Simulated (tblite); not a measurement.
Parent: `[F:1][Si:2]([F:3])([F:4])[SiH2:5][PH2:6]` with Si2–Si5–P6–H -46° and 47°, F3H4PSi2.

The geometries are computed with GFN2-xTB (gas phase). One conformer each, not checked by frequencies here.

```
coordinate of the parent    value
                  F1–Si2  1.592 Å
                  Si2–F3  1.592 Å
                  Si2–F4  1.589 Å
                 Si2–Si5  2.288 Å
                  Si5–P6  2.242 Å
               F1–Si2–F3   101.8°
               F1–Si2–F4   102.2°
              F1–Si2–Si5   115.9°
               F3–Si2–F4   102.3°
              F3–Si2–Si5   115.8°
              F4–Si2–Si5   116.7°
              Si2–Si5–P6   115.8°
```

How does the shared frame change in `[CH:1]#[C:2][Si@H:3]([PH2:4])[Si:5]([F:6])([F:7])[F:8]` with C2–Si3–P4–H -51° and 42°, C2H4F3PSi2? Atoms pair as F1 = F6, Si2 = Si5, F3 = F7, F4 = F8, Si5 = Si3, P6 = P4 (parent first).

```json
{"parent": "F1–Si2", "relative": "F6–Si5", "value in the relative": "1.591 Å", "change": "-0.001"}
{"parent": "Si2–F3", "relative": "Si5–F7", "value in the relative": "1.590 Å", "change": "-0.002"}
{"parent": "Si2–F4", "relative": "Si5–F8", "value in the relative": "1.589 Å", "change": "0.000"}
{"parent": "Si2–Si5", "relative": "Si5–Si3", "value in the relative": "2.284 Å", "change": "-0.004"}
{"parent": "Si5–P6", "relative": "Si3–P4", "value in the relative": "2.252 Å", "change": "+0.010"}
{"parent": "F1–Si2–F3", "relative": "F6–Si5–F7", "value in the relative": "102.3°", "change": "+0.5"}
{"parent": "F1–Si2–F4", "relative": "F6–Si5–F8", "value in the relative": "102.5°", "change": "+0.3"}
{"parent": "F1–Si2–Si5", "relative": "F6–Si5–Si3", "value in the relative": "118.2°", "change": "+2.3"}
{"parent": "F3–Si2–F4", "relative": "F7–Si5–F8", "value in the relative": "102.1°", "change": "-0.2"}
{"parent": "F3–Si2–Si5", "relative": "F7–Si5–Si3", "value in the relative": "115.9°", "change": "+0.1"}
{"parent": "F4–Si2–Si5", "relative": "F8–Si5–Si3", "value in the relative": "113.7°", "change": "-3.0"}
{"parent": "Si2–Si5–P6", "relative": "Si5–Si3–P4", "value in the relative": "113.3°", "change": "-2.5"}
```

Of the parent's bonds, Si5–P6 changes most (+0.010 Å). Bonds of the relative outside the shared frame: C1≡C2 1.204, C2–Si3 1.856 Å. Point group Cs → C1.

Run times: of two timed runs behind this (GFN2-xTB geometry optimisation; inputs of 10 to 12 atoms), the shorter needed 0.32 s of wall time and the longer 0.58 s, on one thread of Arm Neoverse N1 or Intel Xeon at 2.7 GHz. The hosts were shared, so the times are rough.
